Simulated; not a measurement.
Coulomb parameter of the 5f shell of the protactinium ion Pa2+ in the model configuration [Rn] 5f1 6d1 7s1, as a second difference U = [E(n + 0.5) + E(n - 0.5) - 2 E(n)] / (0.5)^2 with all orbitals relaxed. "Bare": the charge of the atom changes with n. "Screened": the 7s shell takes up the change at fixed total charge, which measures U(5f,5f) + U(7s,7s) - 2 U(5f,7s). Method: scalar-relativistic Kohn-Sham, r2SCAN, spin-unpolarised, spherical densities, finite nucleus; meta-GGA in the generalised Kohn-Sham scheme; Fermi nuclear charge, rms radius 5.6995 fm; computed with a radial shooting solver on a logarithmic mesh with Libxc functionals.

case                  configuration  E - E(n) (eV)
start              [Rn] 5f1 6d1 7s1          0.000
bare +0.5        [Rn] 5f1.5 6d1 7s1         -8.215
bare -0.5        [Rn] 5f0.5 6d1 7s1         11.333
screened +0.5  [Rn] 5f1.5 6d1 7s0.5         -1.441
screened -0.5  [Rn] 5f0.5 6d1 7s1.5          2.232

U(bare) = 12.470 eV, U(screened by 7s) = 3.168 eV, against the Slater integral F0(5f,5f) = 17.222 eV with frozen orbitals.

Time and hardware: 5 timed runs behind this needed 0.17 to 0.18 s of wall time each (median 0.17 s), on one thread (processor not recorded).
